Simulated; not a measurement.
Species: Re17+. Configuration: [Kr] 4d9.5 4f12 5d0.5 (fractional occupations, a model configuration). All-electron calculation, Dirac Kohn-Sham, PBEsol, spin-unpolarised, spherical densities, finite nucleus; open shells fill j = l - 1/2 first; Fermi nuclear charge, rms radius 5.3698 fm. Program: a radial shooting solver on a logarithmic mesh with Libxc functionals.

X-ray form factor f0, the Fourier transform of the density (f0(0) = 58):

| sin(theta)/lambda (1/angstrom) | f0 (electrons) |
|---|---|
| 0.05 | 57.824 |
| 0.1 | 57.302 |
| 0.15 | 56.451 |
| 0.2 | 55.299 |
| 0.25 | 53.882 |
| 0.3 | 52.241 |
| 0.4 | 48.464 |
| 0.5 | 44.314 |
| 0.6 | 40.096 |
| 0.8 | 32.319 |
| 1 | 26.166 |
| 1.25 | 20.926 |
| 1.5 | 17.724 |
| 2 | 14.059 |

The run behind this took 0.18 s of wall time on one thread (processor not recorded).
